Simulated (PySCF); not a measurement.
Job file and geometry (Å, from GFN2-xTB) of an NMR shielding run on `C=C(C)[B](F)[GeH3]`, C3H8BFGe, PySCF 2.14.0, density-fitted response routines, GIAO PBE0/pcSseg-1 NMR shielding, non-relativistic, gas phase; density fitting, a coarse starting grid and PySCF grid level 2 are the driver's defaults:

```
$ OMP_NUM_THREADS=1 python probes_run.py task.json out

{"job": {"kind": "nmr", "xc": "PBE0", "basis": "pcSseg-1"}, "charge": 0, "multiplicity": 1}
C     -0.954183     1.141467    -0.190948
C     -0.778194    -0.061412     0.362783
C     -1.958676    -0.880686     0.807391
B      0.654846    -0.635844     0.554996
F      0.776572    -1.841796     1.085528
Ge     2.363834     0.330343     0.052071
H     -0.112644     1.737523    -0.512600
H     -1.931879     1.572857    -0.343583
H     -1.889131    -1.079733     1.875913
H     -2.898185    -0.372950     0.601780
H     -1.954659    -1.843050     0.297785
H      2.547125     1.671085     0.693014
H      2.503410     0.654230    -1.402676
H      3.631085    -0.392506     0.376405
```

Question: Write the output of this run.

Answer: 
```
coarse grid: 53216 points
cycle   1  E = -2319.9867151846  dE = -1.518e-01  |g| = 9.448e-01  |ddm| = 3.411e+00
cycle   2  E = -2319.9388433722  dE =  4.787e-02  |g| = 1.050e+00  |ddm| = 1.051e+00
cycle   3  E = -2320.0617312040  dE = -1.229e-01  |g| = 1.622e-01  |ddm| = 7.238e-01
cycle   4  E = -2320.0653592840  dE = -3.628e-03  |g| = 5.660e-02  |ddm| = 1.354e-01
cycle   5  E = -2320.0658071328  dE = -4.478e-04  |g| = 7.548e-03  |ddm| = 4.655e-02
cycle   6  E = -2320.0658181984  dE = -1.107e-05  |g| = 4.107e-03  |ddm| = 1.160e-02
cycle   7  E = -2320.0658225875  dE = -4.389e-06  |g| = 8.078e-04  |ddm| = 3.868e-03
final grid: 112456 points
cycle   8  E = -2320.0658470501  dE =  1.644e-07  |g| = 1.236e-03  |ddm| = 2.109e-03
cycle   9  E = -2320.0658463509  dE =  6.992e-07  |g| = 2.089e-03  |ddm| = 2.476e-03
cycle  10  E = -2320.0658474034  dE = -1.052e-06  |g| = 1.544e-04  |ddm| = 1.609e-03
cycle  11  E = -2320.0658474097  dE = -6.299e-09  |g| = 2.060e-05  |ddm| = 1.787e-04
cycle  12  E = -2320.0658474098  dE = -6.548e-11  |g| = 5.134e-06  |ddm| = 1.940e-05
converged SCF energy = -2320.0658474098

GIAO shielding tensors (ppm)
atom      isotropic    diamagn.    paramagn.     s11        s22        s33       span
  0 C       31.021     256.291    -225.270    -92.206     38.674    146.594    238.800
  1 C       27.741     262.309    -234.568    -80.197     -8.442    171.861    252.057
  2 C      164.123     245.990     -81.868    152.711    154.734    184.923     32.212
  3 B       37.766     190.375    -152.608    -25.523     61.165     77.657    103.180
  4 F      143.684     468.758    -325.074    -89.529     48.819    471.764    561.293
  5 Ge    1731.400    2758.069   -1026.668   1679.432   1735.082   1779.687    100.256
  6 H       25.216      33.319      -8.103     22.482     23.655     29.512      7.031
  7 H       24.805      31.523      -6.719     21.556     24.759     28.099      6.543
  8 H       29.599      28.411       1.188     25.606     28.390     34.801      9.194
  9 H       29.989      29.379       0.610     26.032     29.000     34.934      8.902
 10 H       29.567      29.010       0.557     25.483     28.515     34.702      9.219
 11 H       28.573      30.022      -1.449     21.961     23.741     40.017     18.055
 12 H       28.576      30.211      -1.635     22.029     23.657     40.043     18.014
 13 H       28.989      29.496      -0.507     22.347     23.429     41.192     18.845
```

Relativistic effects, spin–orbit coupling among them, are left out; they matter for Ge and for the light atoms bonded to it.

Size and cost of the density-fitted run: 166 basis functions, 38 s wall time on 1 thread of an Arm Neoverse N1, shared host; peak memory 0.82 GiB.
